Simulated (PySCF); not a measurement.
Compound: C₄H₁₃AlN₂.
SMILES: `C[N+](C)([AlH2-][N]=C)C`

Torsions of this conformer, `[CH2:1]=[N:2][AlH2-:3][N+:4]([CH3:5])([CH3:6])[CH3:7]`: C1–N2–Al3–N4 177°, N2–Al3–N4–C5 59°.

The closed-shell ground state was solved at several levels (PySCF, density fitting, gas phase, non-relativistic). Isolated species at its PBE0-D3(BJ)/def2-SVP geometry (one conformer only).

```
        level  basis functions  total energy (Eh)  HOMO (eV)  LUMO (eV)  gap (eV)  dipole (D)
 KT2/pcSseg-1              191          -518.9135      -4.57      -1.07      3.50        3.83
PBE0/pcSseg-1              191          -511.7004      -5.75       0.03      5.78        3.92
```

(1) Estimate the row for B3LYP/def2-SVPD, a basis of 248 functions; the other rows only guide the guess.

(2) Over all these levels, which gives the widest orbital gap and which the narrowest?

(3) How far do the dipole and the HOMO energy spread over the levels?

Answers

(1) Total energy -511.9587 Eh, HOMO -5.60 eV, LUMO -0.38 eV, gap 5.22 eV, dipole 3.89 D.

(2) PBE0/pcSseg-1 (global hybrid, 25 % exact exchange) has the widest, 5.78 eV, and KT2/pcSseg-1 (GGA) the narrowest, 3.50 eV. The two share the basis. From the narrowest to the widest the HOMO moves by -1.18 eV and the LUMO by +1.10 eV.

(3) The dipole runs from 3.83 to 3.92 D (mean 3.88 D) and the HOMO from -5.75 to -4.57 eV.

Wall times with 20 atoms in the input: PBE0/pcSseg-1 NMR shielding, 57 s; KT2/pcSseg-1 NMR shielding, 66 s; TDDFT B3LYP/def2-SVPD, 2.9 min. They ran on one thread of Arm Neoverse N1. Each time covers all that its run computed. The hosts were shared, so the times are rough.
